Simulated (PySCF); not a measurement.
# Gas-phase XPS of ZnMe2(NCMe)2, computed

ZnMe2(NCMe)2, C₆H₁₂N₂Zn (singlet state).
Cartesian coordinates in Å at the PBE0-D3(BJ)/def2-SVP level; atoms count from 1:
```
atom  x, y, z in Å
Zn1    0.8068   -0.0281    0.7706
C2     0.1291   -0.1349    2.6281
H3    -0.9740   -0.1289    2.6515
H4     0.4734    0.7085    3.2516
H5     0.4601   -1.0583    3.1355
C6     2.1835    0.0654   -0.6543
H7     1.7228    0.1138   -1.6563
H8     2.8527   -0.8132   -0.6479
H9     2.8315    0.9540   -0.5518
N10   -0.5809    1.6980   -0.1144
C11   -0.7412    2.7799   -0.4859
C12   -0.9255    4.1407   -0.9525
H13   -1.8988    4.5293   -0.6213
H14   -0.8823    4.1720   -2.0505
H15   -0.1302    4.7837   -0.5486
N16   -0.5411   -1.7409   -0.2107
C17   -0.7485   -2.8511   -0.4530
C18   -0.9968   -4.2486   -0.7501
H19   -1.0033   -4.4099   -1.8375
H20   -1.9672   -4.5579   -0.3368
H21   -0.2068   -4.8701   -0.3044
```

The calculation used delta-SCF UKS SCAN, pcX-2 on the ionised atom (unc-x2c-TZVPall on a metal), pcseg-1 elsewhere, spin-free X2C in PySCF 2.14.0. Vertical ΔSCF values, vacuum level as zero.

Task: Give the core binding energies atom by atom.

Result: 
```
atom(s)   bonded to  level  binding energy (eV)  above the level's lowest (eV)  count
  C2/C6  3 H and Zn   C 1s               287.86                           0.00      2
C12/C18   C and 3 H   C 1s               292.70                          +4.84      2
```

The listed C 1s values span 4.84 eV, from C2/C6 (bonded to 3 H and Zn) to C12/C18 (bonded to C and 3 H).

Task: Give the binding energy of C 1s of C12/C18 in hartree and in kJ/mol.

Result: 292.70 eV = 10.7565 Eh = 28241 kJ/mol.

One atom of each set of topologically equivalent atoms was ionised and stands for the set; in this conformer not all members are related by symmetry, and their own values weren't computed. The list is incomplete; no value stands for C 1s of C11, C17 (hole states with ⟨S²⟩ of 1 or more are left out). No level of nitrogen or zinc is listed. Isolated species at its PBE0-D3(BJ)/def2-SVP geometry, gas phase. Metal 2p energies of this one-determinant scheme are less reliable than its 1s energies.

Run time: the PySCF run behind this (21 atoms in its input) needed 65 s of wall time on 2 threads of Intel Xeon Platinum 8488C, with a peak memory of 1.1 GiB. The host was shared with other jobs, which can slow a run.
